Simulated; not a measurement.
Trend from Tl+ to U+: ionisation energy by Delta-SCF between NIST ground configurations, and size. Method: scalar-relativistic Kohn-Sham, r2SCAN, spin-polarised, spherical densities, finite nucleus; open shells are filled with parallel spins first (spin-orbit coupling, left out, can overturn this in heavy ions); meta-GGA in the generalised Kohn-Sham scheme; Fermi nuclear charge, rms radius of each element as measured or else 0.836 A^(1/3) + 0.57 fm; computed with a radial shooting solver on a logarithmic mesh with Libxc functionals.

species  configuration  IE (eV)  NIST (eV)       kind  -e(HOMO) (eV)  r at 0.001 e/bohr^3 (bohr)
Tl+               [Hg]   20.383     20.428       exp.    16.537 (6s)                        3.94
Pb+           [Hg] 6p1   13.517     15.032       exp.    10.300 (6p)                        4.21
Bi+           [Hg] 6p2   15.995     16.703       exp.    12.354 (6p)                        4.31
Po+           [Hg] 6p3   18.173         19  semi-emp.    14.224 (6p)                        4.31
At+           [Hg] 6p4   17.255      17.88  semi-emp.    13.598 (6p)                        4.30
Rn+           [Hg] 6p5   19.875       19.0     theory    15.804 (6p)                        4.25
Fr+               [Rn]   22.196         22  semi-emp.    17.816 (6p)                        4.19
Ra+           [Rn] 7s1    9.974     10.147       exp.     8.061 (7s)                        4.80
Ac+           [Rn] 7s2   11.323      11.75  semi-emp.     9.273 (7s)                        5.19
Th+       [Rn] 6d1 7s2   11.471       12.1       exp.     9.785 (6d)                        5.13
Pa+       [Rn] 5f2 7s2   12.110       11.9  semi-emp.     9.606 (7s)                        5.07
U+        [Rn] 5f3 7s2   10.641       11.6       exp.     9.732 (7s)                        5.02

Reference values: NIST Atomic Spectra Database (exp. = measured, semi-emp. = semi-empirical, theory = theoretical value adopted there). Open shells are spherical and high-spin; term and fine-structure splittings are not resolved. Spin-orbit splitting is averaged out at the scalar-relativistic level.

Timing: 24 timed runs behind this took 0.27 to 0.36 s of wall time each (median 0.3 s), on one thread (processor not recorded).
